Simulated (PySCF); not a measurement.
# Correlation energy of Pa³⁺ (protactinium, charge +3)

[Rn] 5f2, one real determinant. Calculation: PySCF 2.14, in cc-pVDZ-X2C (9s8p6d4f1g, 100 functions); scalar relativity by spin-free X2C-1e. Frozen: [Xe] 4f14 5d10; 10 electrons correlated.

MP2 pair energies summed by pair of shells (mhartree):

```csv
pair,energy,share (%)
6p-6p,-103.04,50.8
5f-6p,-56.69,28.0
6s-6p,-27.44,13.5
5f-6s,-7.64,3.8
6s-6s,-4.44,2.2
5f-5f,-3.52,1.7
```

Total MP2 correlation energy: -202.77 mhartree.

Same-spin part -56.96 and opposite-spin part -145.81 mhartree; SCS-MP2 scales them by 1/3 and 6/5 to -193.96 mhartree.

The reference is one real determinant that mixes LS terms of this configuration.
